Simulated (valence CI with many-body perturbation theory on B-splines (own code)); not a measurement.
## Bh3+: E2, M1 decay

Computed by valence CI with perturbative core correlation (CI+MBPT): four valence electrons over a frozen Dirac-Fock core [Rn] 5f14, a basis of 9 s, 9 p, 10 d, 8 f, 5 g, 3 h, 1 i functions for each j, with the one-electron correlation potential Σ1, the two-electron term Σ2, the three-electron term Σ3, Breit, model QED; selected CI, second order for the rest, scaled by the run's own slope (own B-spline code, finite nucleus).

No measured levels were compared; by estimate terms of the open shell hold to 2 to 4 % of their energy, and close levels can change places; different configurations can be misplaced against each other by 1,000 to 8,000 cm⁻¹. Core correlation moves these levels by up to 16000 cm⁻¹, and in measured spectra 5 to 20 % of such shifts remained as error; rates that hang on mixing are uncertain with them. Among the levels kept, up to 290 cm⁻¹ of a level comes from second order outside the variational space, and about a tenth of that is noise between levels of different J, which matters for small intervals.

Lines 1 to 50 of 117 in falling wavelength, among levels below 65275 cm⁻¹, chosen from the decays that carry over 1 % of a level's rate. Wavelengths and rates use the calculated energies, so an error of 2000 cm⁻¹ moves a line at 2431 nm by 49 % and its rate by three times that or more. Electric multipoles are in the length gauge, E1 and E2 with the static RPA response of the core. Weak lines are less certain than strong ones. Lines between different terms over intervals too small for the method are left out, as are lines whose strength nearly cancels. Branching is blank where the lifetime is uncertain.

Levels are named by their leading jj configuration (3d3/2^4 stands for four electrons in 3d with j = 3/2), which in mixed levels can hold well under half, so a name can repeat and another be missing. Letters in brackets count levels of one name in rising energy.

| λ vac (nm) | Upper | Lower | Type | A (s⁻¹) | Branch % |
| --- | --- | --- | --- | --- | --- |
| 3955 | (6d3/2^2 6d5/2^2) J=6 | (6d3/2^2 6d5/2^2) J=5 | M1 | 1.83e-01 | 80.7 |
| 3484 | (6d3/2^3 6d5/2) J=3 | (6d3/2^3 6d5/2) J=2 | M1 | 6.12e-01 |  |
| 3422 | (6d3/2^2 6d5/2 7s) J=5 | (6d3/2^2 6d5/2 7s) J=4 [a] | M1 | 5.41e-01 | 32.1 |
| 3070 | (6d3/2^3 7s) J=2 | (6d3/2^3 7s) J=1 | M1 | 1.10e+00 | 94.5 |
| 2431 | (6d3/2^2 6d5/2 7s) J=2 [b] | (6d3/2^2 6d5/2^2) J=2 [b] | M1 | 6.20e-01 | 1.2 |
| 2324 | (6d3/2^2 7s^2) J=2 | (6d3/2^2 6d5/2 7s) J=1 [a] | M1 | 2.85e-01 | 1.3 |
| 2243 | (6d3/2^2 6d5/2 7s) J=3 [b] | (6d3/2^2 6d5/2^2) J=2 [b] | M1 | 3.08e-01 |  |
| 2201 | (6d3/2^3 6d5/2) J=2 | (6d3/2^3 7s) J=2 | M1 | 6.60e-02 | 1.2 |
| 2094 | (6d3/2^2 6d5/2 7s) J=4 [b] | (6d3/2^2 6d5/2^2) J=3 [a] | M1 | 9.60e-01 | 6.3 |
| 2071 | (6d3/2^2 6d5/2^2) J=5 | (6d3/2^2 6d5/2^2) J=4 [a] | M1 | 1.46e+00 | 7.4 |
| 1989 | (6d3/2^2 6d5/2 7s) J=4 [a] | (6d3/2^2 6d5/2 7s) J=3 [a] | M1 | 4.10e+00 | 68.9 |
| 1792 | (6d3/2^3 6d5/2) J=2 | (6d3/2^3 6d5/2) J=1 | M1 | 5.56e+00 | 98.2 |
| 1750 | (6d3/2^2 6d5/2 7s) J=1 [b] | (6d3/2^2 6d5/2^2) J=2 [a] | M1 | 3.53e-01 | 1.0 |
| 1744 | (6d3/2^2 6d5/2^2) J=3 [a] | (6d3/2^2 6d5/2 7s) J=2 [a] | M1 | 7.30e-01 | 2.8 |
| 1698 | (6d3/2^2 6d5/2 7s) J=2 [a] | (6d3/2^3 6d5/2) J=2 | M1 | 4.46e-01 | 1.5 |
| 1683 | (6d3/2^2 7s^2) J=2 | (6d3/2^2 6d5/2 7s) J=2 [a] | M1 | 1.68e+00 | 7.6 |
| 1569 | (6d3/2^2 6d5/2^2) J=0 [b] | (6d3/2^2 6d5/2 7s) J=1 [b] | M1 | 2.57e+00 | 2.4 |
| 1531 | (6d3/2^2 6d5/2 7s) J=1 [b] | (6d3/2^2 6d5/2 7s) J=1 [a] | M1 | 2.74e+00 | 7.9 |
| 1523 | (6d3/2^2 6d5/2 7s) J=4 [a] | (6d3/2^3 6d5/2) J=3 | M1 | 1.77e+00 | 29.7 |
| 1436 | (6d3/2^2 6d5/2 7s) J=4 [b] | (6d3/2^2 6d5/2 7s) J=4 [a] | M1 | 8.57e-01 | 5.6 |
| 1428 | (6d3/2^2 6d5/2 7s) J=2 [b] | (6d3/2^2 6d5/2 7s) J=1 [b] | M1 | 1.18e+00 | 2.2 |
| 1386 | (6d3/2^2 6d5/2^2) J=3 [a] | (6d3/2^2 6d5/2 7s) J=3 [a] | M1 | 6.09e-01 | 2.3 |
| 1384 | (6d3/2^2 6d5/2 7s) J=1 [b] | (6d3/2^2 6d5/2^2) J=0 [a] | M1 | 1.31e+00 | 3.8 |
| 1359 | (6d3/2^3 6d5/2) J=4 | (6d3/2^3 7s) J=2 | E2 | 4.34e-03 | 100.0 |
| 1349 | (6d3/2^3 6d5/2) J=3 | (6d3/2^3 7s) J=2 | M1 | 8.84e-01 |  |
| 1328 | (6d3/2^2 6d5/2 7s) J=1 [a] | (6d3/2^3 6d5/2) J=2 | M1 | 1.71e+00 | 8.0 |
| 1328 | (6d3/2^2 6d5/2^2) J=6 | (6d3/2^2 6d5/2 7s) J=5 | M1 | 2.10e-02 | 9.2 |
| 1328 | (6d3/2^2 6d5/2^2) J=6 | (6d3/2^2 6d5/2 7s) J=5 | E2 | 3.59e-03 | 1.6 |
| 1262 | (6d3/2^2 6d5/2^2) J=5 | (6d3/2^2 6d5/2 7s) J=4 [a] | M1 | 4.09e-01 | 2.1 |
| 1231 | (6d3/2^2 6d5/2^2) J=4 [a] | (6d3/2^2 6d5/2 7s) J=3 [a] | M1 | 1.85e+00 | 7.2 |
| 1198 | (6d3/2^2 6d5/2^2) J=2 [a] | (6d3/2^3 6d5/2) J=2 | M1 | 5.82e+00 | 14.1 |
| 1181 | (6d3/2^3 7s) J=1 | (6d3/2^4) J=0 | M1 | 5.25e+00 | 100.0 |
| 1164 | (6d3/2^2 6d5/2^2) J=3 [b] | (6d3/2^2 6d5/2 7s) J=4 [a] | M1 | 1.34e+00 | 4.2 |
| 1143 | (6d3/2^2 6d5/2^2) J=3 [a] | (6d3/2^3 6d5/2) J=3 | M1 | 1.30e+01 | 50.3 |
| 1136 | (6d3/2^2 6d5/2^2) J=3 [a] | (6d3/2^3 6d5/2) J=4 | M1 | 3.51e-01 | 1.4 |
| 1126 | (6d3/2^2 6d5/2 7s) J=3 [b] | (6d3/2^2 6d5/2^2) J=4 [a] | M1 | 3.19e-01 |  |
| 1117 | (6d3/2^2 6d5/2 7s) J=3 [a] | (6d3/2^3 7s) J=2 | M1 | 2.74e+01 |  |
| 1116 | (6d3/2^2 7s^2) J=2 | (6d3/2^3 6d5/2) J=3 | M1 | 7.60e-01 | 3.4 |
| 1083 | (6d3/2^2 6d5/2 7s) J=2 [b] | (6d3/2^2 7s^2) J=2 | M1 | 7.62e-01 | 1.4 |
| 1048 | (6d3/2^2 6d5/2 7s) J=5 | (6d3/2^3 6d5/2) J=4 | M1 | 1.11e+00 | 66.0 |
| 1048 | (6d3/2^2 6d5/2 7s) J=5 | (6d3/2^3 6d5/2) J=4 | E2 | 2.24e-02 | 1.3 |
| 1044 | (6d3/2^2 6d5/2 7s) J=3 [b] | (6d3/2^2 7s^2) J=2 | M1 | 5.98e+00 |  |
| 1035 | (6d3/2^2 6d5/2^2) J=4 [a] | (6d3/2^3 6d5/2) J=3 | M1 | 2.39e+00 | 9.3 |
| 1033 | (6d3/2^2 6d5/2^2) J=3 [b] | (6d3/2^2 6d5/2^2) J=2 [a] | M1 | 3.45e-01 | 1.1 |
| 1029 | (6d3/2^2 6d5/2^2) J=4 [a] | (6d3/2^3 6d5/2) J=4 | M1 | 2.12e+01 | 82.8 |
| 1022 | (6d3/2^2 6d5/2 7s) J=3 [b] | (6d3/2^2 6d5/2^2) J=3 [a] | M1 | 3.97e+00 |  |
| 958.6 | (6d3/2^2 6d5/2 7s) J=2 [a] | (6d3/2^3 7s) J=2 | M1 | 1.25e+00 | 4.3 |
| 957.8 | (6d3/2 6d5/2^2 7s) J=4 [a] | (6d3/2^2 6d5/2^2) J=3 [a] | M1 | 5.10e+00 | 9.9 |
| 935.8 | (6d3/2^3 6d5/2) J=1 | (6d3/2^4) J=0 | M1 | 2.35e+01 | 99.0 |
| 904.0 | (6d3/2^2 6d5/2^2) J=2 [b] | (6d3/2^2 6d5/2 7s) J=2 [a] | M1 | 5.90e+00 | 11.5 |

The run behind this took 6.6 min of wall time on one thread of Intel Xeon at 2.3 GHz. The host was shared with other jobs.
